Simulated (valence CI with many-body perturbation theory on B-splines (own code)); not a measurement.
## Level structure of No28+

Calculated by relativistic CI+MBPT: six valence electrons over a frozen Dirac-Fock core [Xe] 4f14, a basis of 7 s, 7 p, 8 d, 6 f, 4 g, 1 h functions for each j, with the one-electron correlation potential Σ1, the two-electron term Σ2, the three-electron term Σ3, Breit, model QED; selected CI, second order for the rest, scaled by the run's own slope (own B-spline code, finite nucleus).

No measured spectrum was set against this ion. As an estimate, large intervals hold to a few tenths of a per cent, small ones and those within an open d or f shell to about a per cent. Not all symmetries were solved, so the list stops early. Among the levels kept, up to 510 cm⁻¹ of a level comes from second order outside the variational space, and about a tenth of that is noise between levels of different J, which matters for small intervals. Only levels of the ground parity were solved; by the run's estimate the other parity begins above the list, which can be wrong where configurations are misplaced.

Levels 1 to 6 of 6, with energies above the lowest level, (5d3/2^4 5d5/2^2) J=4. "Leading %" is the weight of the configuration and term that name the level; weights of strongly mixed levels are sums over their largest components and can fall short. In the jj column 3d3/2^4 stands for four electrons in 3d with j = 3/2.

| No. | Configuration | Term | J | E (eV) | Leading % | g | Leading jj |
| --- | --- | --- | --- | --- | --- | --- | --- |
| 1 | 5d⁶ | ³F | 4 | 0.000 | 41 | 1.241 | 5d3/2^4 5d5/2^2 (98 %) |
| 2 | 5d⁶ | ³P | 2 | 1.892 | 38 | 1.259 | 5d3/2^4 5d5/2^2 (97 %) |
| 3 | 5d⁶ | ³P | 0 | 6.702 | 56 |  | 5d3/2^4 5d5/2^2 (94 %) |
| 4 | 5d⁶ | ⁵D | 3 | 18.635 | 60 | 1.347 | 5d3/2^3 5d5/2^3 (97 %) |
| 5 | 5d⁶ | ⁵D | 4 | 19.084 | 45 | 1.187 | 5d3/2^3 5d5/2^3 (97 %) |
| 6 | 5d⁶ | ⁵D | 1 | 19.885 | 45 | 1.261 | 5d3/2^3 5d5/2^3 (98 %) |

The ionisation energy to 5d⁵ ²D5/2 of the next ion comes out as 841.54 eV (NIST: 840 ± 4 eV (theoretical)). All 6 levels together are meant to be complete up to 21.336 eV.

Time and hardware: the calculation behind this took 36 min on one thread of Intel Xeon at 2.3 GHz. The host was shared, so the time is rough.
